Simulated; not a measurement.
**Which is lower?**

The two ends of one reaction step of CH₇FOSi, singlet (PBE0-D4/def2-TZVP).

A:

```xyz
11
angstrom
Si -0.7012 1.4804 -1.0431
F -1.4898 0.1248 -1.4107
H 0.7513 1.2034 -0.9851
H -0.9774 2.4201 -2.1597
H -1.2254 2.0350 0.2218
H -0.9123 -1.0766 0.4575
O -0.2900 -0.6048 1.0174
C 0.9524 -1.2714 0.9735
H 0.8846 -2.2915 1.3685
H 1.3657 -1.3123 -0.0415
H 1.6424 -0.7072 1.6013
```

B:

```csv
atom,x (Å),y (Å),z (Å)
Si1,0.0551,1.4309,-0.4845
F2,-2.2655,-1.6420,-0.5662
H3,1.2852,1.5154,-1.3141
H4,-1.1392,1.8568,-1.2436
H5,0.2430,2.2533,0.7390
H6,-1.5515,-1.0453,-0.4151
O7,-0.2239,-0.1487,-0.0584
C8,0.7200,-0.9005,0.6895
H9,0.3097,-1.8987,0.8409
H10,1.6672,-0.9832,0.1482
H11,0.9002,-0.4379,1.6644
```

Computed with an electronic-structure code (basis: def2-TZVPP); correlated methods freeze the cores. B3LYP uses VWN-RPA correlation.

(1) Which structure is lower at CCSD(T), and by how much? (To be estimated.)

The T1 diagnostic stays at or below 0.011.

Results:

(1) By the calculation: A, by 0.191 eV (electronic energy, against the other). By their contacts, A is a complex of SiH₃F ([F][SiH3]) + CH₄O ([CH3][OH]) and B is a complex of CH₆OSi ([CH3][O][SiH3]) + HF.

All methods give the same order:

```json
{"method": "SPW92", "E(B) − E(A) (eV)": "0.080"}
{"method": "PBE-D4", "E(B) − E(A) (eV)": "0.178"}
{"method": "BLYP-D4", "E(B) − E(A) (eV)": "0.193"}
{"method": "r2SCAN-D4", "E(B) − E(A) (eV)": "0.227"}
{"method": "B97M-V", "E(B) − E(A) (eV)": "0.291"}
{"method": "PBE0-D4", "E(B) − E(A) (eV)": "0.178"}
{"method": "B3LYP-D4", "E(B) − E(A) (eV)": "0.195"}
{"method": "r2SCAN0-D4", "E(B) − E(A) (eV)": "0.213"}
{"method": "BHLYP-D4", "E(B) − E(A) (eV)": "0.215"}
{"method": "CAM-B3LYP-D4", "E(B) − E(A) (eV)": "0.197"}
{"method": "wB97X-V", "E(B) − E(A) (eV)": "0.228"}
{"method": "wB97M-V", "E(B) − E(A) (eV)": "0.237"}
{"method": "B2PLYP", "E(B) − E(A) (eV)": "0.203"}
{"method": "PBE-QIDH", "E(B) − E(A) (eV)": "0.174"}
{"method": "RPA on PBE", "E(B) − E(A) (eV)": "0.219"}
{"method": "HF", "E(B) − E(A) (eV)": "0.303"}
{"method": "MP2", "E(B) − E(A) (eV)": "0.160"}
{"method": "CCSD", "E(B) − E(A) (eV)": "0.210"}
{"method": "CCSD(T)", "E(B) − E(A) (eV)": "0.191"}
```

Labels in which every atom is bracketed show which atoms are joined, not bond orders.

For scale, one of the runs: CCSD(T)/def2-TZVPP, 233 basis functions (an equivalent command: `dft run in.yaml --threads 4`). Time: 51 s of wall clock on 4 CPU threads; the host was shared. Peak host memory: 4.2 GiB.
